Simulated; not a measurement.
Results of the Gaussian-basis code of the program.

Basis-set series for `C[O][SnH]([SH])[Cl]`. Total charge 0; spin multiplicity 1. Sn: def2 effective core potential. Geometry: relaxed with PBE0-D4/def2-TZVP. It is one conformer, not always the lowest.

| atom | x (Å) | y (Å) | z (Å) |
| --- | --- | --- | --- |
| C1 | 0.5650 | 0.5122 | 1.4955 |
| O2 | 0.4830 | 1.1736 | 0.2526 |
| Sn3 | -0.3300 | 0.2996 | -1.2832 |
| S4 | 0.6525 | -1.8455 | -1.6345 |
| Cl5 | -2.5474 | -0.1181 | -0.7149 |
| H6 | -0.4248 | 0.3572 | 1.9411 |
| H7 | 1.0680 | -0.4596 | 1.4164 |
| H8 | 1.1488 | 1.1432 | 2.1703 |
| H9 | -0.2088 | 1.3945 | -2.5677 |
| H10 | -0.4063 | -2.4571 | -1.0756 |

```tsv
functional	basis	functions	energy (Eh)	HOMO (eV)	LUMO (eV)
PBE0-D4	def2-SVP	115	-1188.32485	-7.80	-1.30
PBE0-D4	def2-TZVPP	266	-1188.77401	-7.93	-1.52
ωB97M-V	def2-SVP	115	-1188.58813	-9.99	0.80
ωB97M-V	def2-TZVPP	266	-1189.04007	-10.16	0.46
```

Give the rows for def2-QZVPP. (Best estimate.)

The calculation gave: 
| functional | basis | functions | energy (Eh) | HOMO (eV) | LUMO (eV) |
| --- | --- | --- | --- | --- | --- |
| PBE0-D4 | def2-QZVPP | 486 | -1188.80899 | -7.96 | -1.58 |
| ωB97M-V | def2-QZVPP | 486 | -1189.07366 | -10.19 | 0.31 |

Positive LUMOs are unbound and depend on the basis.

Wall-clock times of runs on this molecule (10 atoms): PBE0-D4/def2-SVP single point, 0.95 s; wB97M-V/def2-SVP single point, 3 s; B97M-V/def2-TZVPP single point, 5.5 s; wB97M-V/def2-TZVPP single point, 8.5 s; wB97M-V/def2-QZVPP single point, 13 s; PBE0-D4/def2-TZVP vibrational analysis, 2.4 min. They ran on 4 threads (processor not recorded). The program was a development build.
